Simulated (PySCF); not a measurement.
C2H7BO3. Atoms are numbered in the order given.

```xyz
13

C      2.4757    -0.1248    -0.2481
O      1.2696     0.6080    -0.1377
B      0.0639     0.0121     0.0293
O     -0.0803    -1.3405     0.0691
C     -1.2466     0.8983     0.2074
O     -2.4197     0.0609     0.1678
H      2.3012    -1.2111    -0.2148
H      3.1504     0.1556     0.5773
H      2.9711     0.1311    -1.1989
H     -1.0260    -1.5186     0.2177
H     -1.2317     1.3850     1.1992
H     -1.3052     1.7245    -0.5250
H     -2.7115     0.0051    -0.7507
```
Charge 0, spin multiplicity 1.

Geometry: B3LYP-D3(BJ)/def2-SVP. The values are those of a single conformer.

These are PBE0/def2-TZVP (PySCF) values and carry that method's errors.

ESP charges are fitted to the potential on shells at 1.4 to 2.0 van der Waals radii. Atomic charges (e):

```
atom  meta-Löwdin  Mulliken    IAO  Löwdin  ESP fit
----  -----------  --------  -----  ------  -------
C1          -0.12     -0.21  -0.21   -0.31      [?]
O2          -0.39     -0.28  -0.41    0.34    -0.44
B3           0.43      0.23   0.50   -0.92      [?]
O4          -0.53     -0.43  -0.57    0.19      [?]
C5          -0.14     -0.13  -0.23   -0.28    -0.10
O6          -0.55     -0.49  -0.56   -0.05    -0.59
H7           0.12      0.14   0.15    0.12      [?]
H8           0.12      0.13   0.15    0.11      [?]
H9           0.12      0.13   0.15    0.11      [?]
H10          0.36      0.34   0.37    0.22     0.37
H11          0.13      0.13   0.17    0.15     0.10
H12          0.11      0.13   0.14    0.14     0.05
H13          0.34      0.32   0.36    0.18      [?]
```

Problem. Some entries are withheld; supply them. (An estimate is asked for; the answer gives what the named calculation found.)

Solution. 
- C1, ESP fit: -0.20
- B3, ESP fit: 0.68
- O4, ESP fit: -0.62
- H7, ESP fit: 0.12
- H8, ESP fit: 0.13
- H9, ESP fit: 0.13
- H13, ESP fit: 0.39

Computed Mayer and Wiberg (Löwdin basis) orders of the bonds:
```json
[
 {"bond": "C1–O2", "Mayer": "0.91", "Wiberg": "1.40"},
 {"bond": "O2–B3", "Mayer": "1.29", "Wiberg": "1.86"},
 {"bond": "B3–O4", "Mayer": "1.33", "Wiberg": "1.98"},
 {"bond": "B3–C5", "Mayer": "1.03", "Wiberg": "1.18"},
 {"bond": "C5–O6", "Mayer": "0.93", "Wiberg": "1.49"},
 {"bond": "C1–H7", "Mayer": "0.97", "Wiberg": "0.92"},
 {"bond": "C1–H8", "Mayer": "0.97", "Wiberg": "0.94"},
 {"bond": "C1–H9", "Mayer": "0.97", "Wiberg": "0.94"},
 {"bond": "O4–H10", "Mayer": "0.84", "Wiberg": "0.90"},
 {"bond": "C5–H11", "Mayer": "0.94", "Wiberg": "0.84"},
 {"bond": "C5–H12", "Mayer": "0.95", "Wiberg": "0.85"},
 {"bond": "O6–H13", "Mayer": "0.89", "Wiberg": "1.03"}
]
```
